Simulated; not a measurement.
All-electron atom: Md III in [Rn] 5f12.5 7p0.5 (fractional occupations, a model configuration).

Calculated with a radial shooting solver on a logarithmic mesh with Libxc functionals: scalar-relativistic Kohn-Sham, PBE, spin-polarised, spherical densities, point nucleus; open shells are filled with parallel spins first (spin-orbit coupling, left out, can overturn this in heavy ions).

Energy parts (hartree):
part                       energy
total                 -35653.0885
kinetic                44092.9477
electron-nucleus      -92201.6207
Hartree                13016.5268
exchange-correlation    -560.9424

Orbitals (lengths in bohr, moments of r in powers of bohr):
| orbital | occ. | eigenvalue (hartree) | <r> |
|---|---|---|---|
| 1s up | 1 | -5391.570 | 0.01176 |
| 1s down | 1 | -5391.570 | 0.01176 |
| 2s up | 1 | -1046.610 | 0.04938 |
| 2s down | 1 | -1046.610 | 0.04938 |
| 2p up | 3 | -834.7172 | 0.04751 |
| 2p down | 3 | -834.7168 | 0.04751 |
| 3s up | 1 | -272.2971 | 0.1278 |
| 3s down | 1 | -272.2888 | 0.1278 |
| 3p up | 3 | -214.7950 | 0.1346 |
| 3p down | 3 | -214.7861 | 0.1346 |
| 3d up | 5 | -172.5411 | 0.1231 |
| 3d down | 5 | -172.5340 | 0.1231 |
| 4s up | 1 | -73.44755 | 0.2743 |
| 4s down | 1 | -73.44223 | 0.2743 |
| 4p up | 3 | -54.77404 | 0.3003 |
| 4p down | 3 | -54.76970 | 0.3003 |
| 4d up | 5 | -38.67146 | 0.3102 |
| 4d down | 5 | -38.66656 | 0.3102 |
| 4f up | 7 | -22.49284 | 0.2995 |
| 4f down | 7 | -22.48494 | 0.2995 |
| 5s up | 1 | -17.45955 | 0.5553 |
| 5s down | 1 | -17.43544 | 0.5550 |
| 5p up | 3 | -11.46667 | 0.6321 |
| 5p down | 3 | -11.43611 | 0.6318 |
| 5d up | 5 | -5.92910 | 0.7290 |
| 5d down | 5 | -5.89426 | 0.7287 |
| 5f up | 7 | -0.90977 | 1.052 |
| 5f down | 5.5 | -0.87632 | 1.058 |
| 6s up | 1 | -2.98414 | 1.219 |
| 6s down | 1 | -2.95435 | 1.221 |
| 6p up | 3 | -1.60481 | 1.550 |
| 6p down | 3 | -1.58312 | 1.555 |
| 7p up | 0.5 | -0.42556 | 4.145 |

The highest occupied level is 7p up at -11.580 eV. The density falls to 0.001 e/bohr^3 at r = 3.95 bohr. Summed over all electrons, <r^2> = 59.32 bohr^2, which gives a Langevin (diamagnetic) susceptibility term of -47 x 10^-6 cm^3/mol.

Cost: the run behind this took 0.33 s of wall time on one thread (processor not recorded).
